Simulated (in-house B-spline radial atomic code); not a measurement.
Ionisation energies along the 62-electron series, configuration [Kr] 4d10 4f14 5s2, as differences of self-consistent energies. NIST's values go from ground level to ground level; the uncertainty of those that are theory runs from under 0.1 % in few-electron ions to several per cent in heavy many-electron ones. Computed with an all-electron radial atomic-structure program (B-spline basis): non-relativistic Hartree-Fock, average of the configuration, point nuclei.

For ions that NIST doesn't list, the configuration is carried over from the isoelectronic series.

This level leaves out relativity, spin-orbit splitting included, which matters for heavy ions.

```csv
ion,configuration after,ionisation energy (eV),IE/(q+1)² (eV),-ε less Coulomb ΔSCF (eV),tabulated value (eV),computed minus tabulated (eV)
Am33+,[Kr] 4d10 4f14 5s1,1102.4,0.95361,0.30052,1240,-137.6
Cm34+,[Kr] 4d10 4f14 5s1,1155.0,0.94286,0.30018,1300,-145.0
Bk35+,[Kr] 4d10 4f14 5s1,1208.7,0.93267,0.2999,1360,-151.3
Cf36+,[Kr] 4d10 4f14 5s1,1263.6,0.923,0.29969,1420,-156.4
Es37+,[Kr] 4d10 4f14 5s1,?,?,?,?,?
Fm38+,[Kr] 4d10 4f14 5s1,?,?,?,?,?
Md39+,[Kr] 4d10 4f14 5s1,?,?,?,?,?
No40+,[Kr] 4d10 4f14 5s1,1494.1,0.88881,0.2993,1680,-185.9
Lr41+,[Kr] 4d10 4f14 5s1,1554.5,0.88123,0.29929,1760,-205.5
Rf42+,[Kr] 4d10 4f14 5s1,1616.0,0.87398,0.29931,-,-
Db43+,[Kr] 4d10 4f14 5s1,1678.6,0.86704,0.29936,-,-
```

(1) Fill in the row of Es37+.

(2) Fill in the row of Fm38+.

(3) Fill in the row of Md39+.

Results:

(1) ionisation energy (eV): 1319.6; IE/(q+1)² (eV): 0.91382; -ε less Coulomb ΔSCF (eV): 0.29952; tabulated value (eV): 1480; computed minus tabulated (eV): -160.4.

(2) ionisation energy (eV): 1376.6; IE/(q+1)² (eV): 0.90508; -ε less Coulomb ΔSCF (eV): 0.29941; tabulated value (eV): 1550; computed minus tabulated (eV): -173.4.

(3) ionisation energy (eV): 1434.8; IE/(q+1)² (eV): 0.89675; -ε less Coulomb ΔSCF (eV): 0.29933; tabulated value (eV): 1620; computed minus tabulated (eV): -185.2.

Timing: 22 timed runs behind this took 0.06 to 0.18 s of wall time each (median 0.1 s), on one thread (processor not recorded).
